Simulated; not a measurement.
B(H)3(CO) cation (CH₃BO), SMILES B.[C-]#[O+] (of its parts, which are bonded in the computed structure), charge +1, multiplicity 2.

Geometry: ωB97X-D3(BJ)/def2-TZVP. A frequency run showed that this geometry is not a minimum. The multiplicity is an assumed one; other spin states were not compared. The isomer is the one that the SMILES or the coordinates give; other isomers of the formula were not compared.

Two levels are set side by side: PBE/def2-TZVPD and CAM-B3LYP/def2-TZVPD. Energy differences of separate SCF runs at the same geometry; the states with an electron removed or added have multiplicity 1 and 1. Differences are taken from unrounded values.

| quantity | CAM-B3LYP | PBE | PBE minus CAM-B3LYP |
|---|---|---|---|
| vertical ionisation energy (eV) | 18.78 | 18.57 | -0.21 |
| vertical electron affinity (eV) | 9.74 | 9.69 | -0.04 |

On these quantities the two levels nearly agree.
